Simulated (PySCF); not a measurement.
[Ce(CO3)]2+ at several levels of theory

Computed with PySCF 2.14.0 (density fitting, no spin-orbit coupling) at the geometry relaxed with PBE0:

```xyz
5
[Ce(CO3)]2+ (singlet)
Ce    0.0000    0.0000   -0.5298
O     1.0842    0.0000    1.1326
O    -1.0842    0.0000    1.1326
C     0.0000    0.0000    2.0508
O     0.0000    0.0000    3.2003
```

```json
{"level": "PBE0", "basis": "Ce lcecp-2-SVP with ECP46, O def2-SVP, C def2-SVP", "state": "singlet", "HOMO (eV)": "–", "gap (eV)": "–", "charge on Ce1 (e)": "2.13", "population of f-type functions on Ce1 (polarisation alone where 4f lies in the core)": "0.14", "dipole about the centre of mass (D)": "8.41", "largest force component (eV/Å)": "0.01"}
{"level": "CAM-B3LYP", "basis": "the same", "state": "singlet", "HOMO (eV)": "–", "gap (eV)": "–", "charge on Ce1 (e)": "2.14", "population of f-type functions on Ce1 (polarisation alone where 4f lies in the core)": "0.14", "dipole about the centre of mass (D)": "8.75", "largest force component (eV/Å)": "0.48"}
{"level": "r2SCAN", "basis": "the same", "state": "singlet", "HOMO (eV)": "–", "gap (eV)": "–", "charge on Ce1 (e)": "2.09", "population of f-type functions on Ce1 (polarisation alone where 4f lies in the core)": "0.13", "dipole about the centre of mass (D)": "8.12", "largest force component (eV/Å)": "0.87"}
{"level": "wB97X", "basis": "the same", "state": "singlet", "HOMO (eV)": "–", "gap (eV)": "–", "charge on Ce1 (e)": "2.16", "population of f-type functions on Ce1 (polarisation alone where 4f lies in the core)": "0.15", "dipole about the centre of mass (D)": "8.97", "largest force component (eV/Å)": "0.51"}
{"level": "PBE0", "basis": "Ce lcecp-2-TZVP with ECP46, O def2-TZVP, C def2-TZVP", "state": "singlet", "HOMO (eV)": "–", "gap (eV)": "–", "charge on Ce1 (e)": "2.22", "population of f-type functions on Ce1 (polarisation alone where 4f lies in the core)": "0.14", "dipole about the centre of mass (D)": "8.47", "largest force component (eV/Å)": "0.43"}
{"level": "PBE0", "basis": "Ce x2c-SVPall, O x2c-SVPall, C x2c-SVPall", "state": "singlet", "HOMO (eV)": "-19.69", "gap (eV)": "2.30", "charge on Ce1 (e)": "1.73", "population of f-type functions on Ce1 (polarisation alone where 4f lies in the core)": "1.02", "dipole about the centre of mass (D)": "7.71", "largest force component (eV/Å)": "1.12"}
```

In the lcecp rows the 4f levels are missing from HOMO and gap, and the state counts the valence alone.

Charges are Mulliken's, which hang on the basis. The relaxation used the grid (50, 194), these runs (75, 302) or, all-electron (x2c bases, spin-free X2C Hamiltonian), (99, 590).

**Question.** What does BLYP with Ce lcecp-2-SVP with ECP46, O def2-SVP, C def2-SVP give here?

**Answer.** state singlet, charge on Ce1 (e) 1.98, population of f-type functions on Ce1 (polarisation alone where 4f lies in the core) 0.13, dipole about the centre of mass (D) 7.45, largest force component (eV/Å) 1.94. Time: 4.5 s on 2 threads of Arm Neoverse V1, on a shared host, from an already converged density.
